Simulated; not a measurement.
Bi+, configuration [Hg] 6p2. Calculated with a radial shooting solver on a logarithmic mesh with Libxc functionals: Dirac Kohn-Sham, PBE, spin-unpolarised, spherical densities, finite nucleus; open shells fill j = l - 1/2 first; Fermi nuclear charge, rms radius 5.5211 fm.

Normalised radial functions P(r) = r R(r) (large component), r in bohr:

```
   r/bohr * 6p1/2, o 6p3/2 (the largest magnitude, 0.7, reaches the edge; | marks zero, & curves that meet)
 0.001301                             &
 0.001763                             &
 0.002409                             &
 0.003265                             o*
  0.00446                             o*
 0.006045                             |&
 0.008258                             |o*
  0.01119                             |o*
  0.01517                             | o*
  0.02072                             |  o*
  0.02808                             |  o*
  0.03837                             |   &
    0.052                             | *o
  0.07047                           * o
  0.09627                        * o  |
   0.1305                        &    |
   0.1782                           o*|
   0.2416                             |   o *
   0.3274                             |      &
   0.4473                            *| o
   0.6062                  *  o       |
   0.8281                  &          |
    1.122                           o |  *
    1.533                             |            o     *
    2.078                             |                       o  *
    2.816                             |                       *o
    3.848                             |             *  o
    5.214                             |     * o
    7.124                             |*o
    9.655                             &
```

6p1/2: eigenvalue -12.544 eV, 4 radial nodes at r = 0.0619, 0.182, 0.435, 1.06 bohr, <r> = 2.60 bohr, 90 % of the charge inside 3.86 bohr. 6p3/2 (empty): eigenvalue -10.313 eV, 4 radial nodes at r = 0.0707, 0.201, 0.475, 1.18 bohr, <r> = 2.94 bohr, 90 % of the charge inside 4.36 bohr.

Cost: the run behind this took 0.19 s of wall time on one thread (processor not recorded).
